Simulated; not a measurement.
Reactions of C₃H₆Ge (`C#[C][GeH2][CH3]`).

Calculated with an electronic-structure code (gas phase, PBE0-D4/def2-TZVP geometries, no zero-point term in ΔE). CCSD(T)/CBS is the MP2 limit (def2-TZVPP, def2-QZVPP) plus CCSD(T) − MP2 in def2-TZVPP, frozen cores. This one scheme is used for every species. Triplets are unrestricted, without spin–orbit coupling. def2 core potentials past Kr. For Br, Ge, Se, Sn outer-core shells are correlated without core-valence functions, which leaves a few kJ/mol of doubt a bond. Scalar relativity is left out up to krypton. One conformer a species, not always the lowest.

Problem. Order these by ΔE at CCSD(T)/CBS, lowest first. (Estimate.)
A. `C#[C][GeH2][CH3]` + `CCF` → `C#CCCF` + `[CH3][GeH3]`
B. `C#[C][GeH2][CH3]` + `C=CCBr` → `[CH3][GeH2][CH2]Br` + `C#CC=C`
C. `C#[C][GeH2][CH3]` + `C[SeH]` → `[CH3][GeH2][Se]C` + `C#C`
D. `C#[C][GeH2][CH3]` + `C=[N][SnH3]` → `C=[N][GeH2][CH3]` + `C#[C][SnH3]`
E. `C#[C][GeH2][CH3]` + SiH₄ → `C#[C][GeH2][SiH3]` + CH₄
F. `C#[C][GeH2][CH3]` → `C#[C][GeH3]` + `[CH2]` (triplet)
G. `C#[C][GeH2][CH3]` → `C[C]1=[CH][GeH2]1`
H. `C#[C][GeH2][CH3]` + `C[S][AlH][Cl]` → `[CH3][GeH2][AlH][Cl]` + `C#CSC`

Solution. C (-40.9 kJ/mol), E (-30.8 kJ/mol), D (-8.1 kJ/mol), B (+14.6 kJ/mol), A (+49.2 kJ/mol), G (+68.4 kJ/mol), H (+136.0 kJ/mol), F (+470.8 kJ/mol).

Largest T1 diagnostic: 0.014, for `C=[N][SnH3]`.

Wall times of runs on species here (3 to 12 atoms): PBE0-D4/def2-TZVPP single point (22 runs), 0.25 to 8.5 s each; PBE0-D4/def2-TZVP vibrational analysis (17 runs), 1.7 s to 7.1 min each. They ran on 2 to 4 threads of various AMD EPYC, Arm Neoverse and Intel Xeon processors (where recorded). Some hosts were shared with other jobs. The program was a development build.
